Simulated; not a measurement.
Input and output for trans-Fe(MeOH)2(hfac)2 (C12H10F12FeO6).

```yaml
crystal:
  periodic: [false, false, false]
  atoms:
    - {symbol: Fe, position_ang: [0.065259, 0.036776, 0.336491]}
    - {symbol: O, position_ang: [0.182937, 0.113477, 2.502201]}
    - {symbol: C, position_ang: [0.989560, -0.870611, 3.164429]}
    - {symbol: H, position_ang: [-0.731422, 0.084457, 2.844396]}
    - {symbol: H, position_ang: [1.026309, -0.677227, 4.256798]}
    - {symbol: H, position_ang: [2.007222, -0.778153, 2.743280]}
    - {symbol: H, position_ang: [0.620809, -1.900256, 2.970421]}
    - {symbol: O, position_ang: [-0.170660, -0.179218, -1.840570]}
    - {symbol: C, position_ang: [-1.138721, 0.582451, -2.571976]}
    - {symbol: H, position_ang: [-0.141125, -1.100746, -2.165393]}
    - {symbol: H, position_ang: [-0.939642, 0.527836, -3.662641]}
    - {symbol: H, position_ang: [-1.032109, 1.631071, -2.238760]}
    - {symbol: H, position_ang: [-2.177365, 0.248301, -2.363831]}
    - {symbol: O, position_ang: [2.064695, -0.002838, 0.287815]}
    - {symbol: C, position_ang: [2.856054, 0.986627, 0.158708]}
    - {symbol: C, position_ang: [4.336594, 0.616656, 0.349882]}
    - {symbol: F, position_ang: [4.706548, -0.341471, -0.521450]}
    - {symbol: F, position_ang: [4.523299, 0.131868, 1.602411]}
    - {symbol: F, position_ang: [5.163476, 1.672197, 0.188932]}
    - {symbol: C, position_ang: [2.505394, 2.323450, -0.110338]}
    - {symbol: C, position_ang: [1.159181, 2.728901, -0.185599]}
    - {symbol: C, position_ang: [0.827640, 4.187088, -0.545151]}
    - {symbol: F, position_ang: [0.088207, 4.217399, -1.681471]}
    - {symbol: F, position_ang: [1.932272, 4.936980, -0.751864]}
    - {symbol: F, position_ang: [0.104386, 4.767748, 0.432689]}
    - {symbol: O, position_ang: [0.128709, 2.007485, 0.013996]}
    - {symbol: H, position_ang: [3.297173, 3.067134, -0.250134]}
    - {symbol: O, position_ang: [-1.951813, 0.028178, 0.613164]}
    - {symbol: C, position_ang: [-2.755286, -0.906035, 0.286108]}
    - {symbol: C, position_ang: [-4.227442, -0.469275, 0.193018]}
    - {symbol: F, position_ang: [-4.394641, 0.348771, -0.876812]}
    - {symbol: F, position_ang: [-4.595992, 0.211738, 1.293461]}
    - {symbol: F, position_ang: [-5.069574, -1.515343, 0.043375]}
    - {symbol: C, position_ang: [-2.413556, -2.222056, -0.079652]}
    - {symbol: C, position_ang: [-1.068842, -2.643864, -0.114996]}
    - {symbol: C, position_ang: [-0.724206, -3.946326, -0.850820]}
    - {symbol: F, position_ang: [0.220335, -4.652673, -0.215270]}
    - {symbol: F, position_ang: [-0.228957, -3.604782, -2.082538]}
    - {symbol: F, position_ang: [-1.792688, -4.743275, -1.053193]}
    - {symbol: O, position_ang: [-0.050784, -1.991898, 0.286213]}
    - {symbol: H, position_ang: [-3.201264, -2.910548, -0.405337]}
basis:
  gaussian: {orbitals: cc-pVDZ, fitting: {mean_field: def2-universal-jkfit}}
magnetization: {spin_polarized: true, initial_magnetization: 4}
hamiltonian: {xc: {name: PBE0}}
scf: {lower_state_search: off}
```

```sh
$ dft run in.yaml --threads 2 --pin off --events-out ev --progress --plain --max-ram 32768MiB --backend cuda --devices 0, --max-vram 18GiB
```

Output, abridged:

```
Functional definition: PBE0
2730 factors; integrals over basis functions are off by at most 2.4e-1 eV
mean field evaluation 1: about -91798.6999 eV, gradient 8.2e1 eV
mean field evaluation 2: about -91442.2174 eV, gradient 2.7e2 eV
mean field evaluation 4: about -91751.0573 eV, gradient 1.5e2 eV
mean field evaluation 8: about -91823.0686 eV, gradient 3.2e-1 eV
mean field -91823.07015783 eV, -3374.4355883878 hartree, gradient 2.0e-6 eV, S^2 6.053807; 0 other end points of the search recorded, 0 dependent functions left out
reference -91823.07021149 eV, -3374.4355903597 hartree; 134, 130 occupied and 379, 383 virtual orbitals, 2730 factors
Total energy: -91823.07021149 eV, -3374.4355903597 hartree
Checks for a lower state left out: stability, starts, cluster_reference, orbital_swaps, neighbouring_geometries, increment
```

Run time 12 s (2 threads of AMD EPYC 7R13 on a shared host and a share (18 GiB) of an NVIDIA H100 80GB HBM3), peak host memory 1.1 GiB.
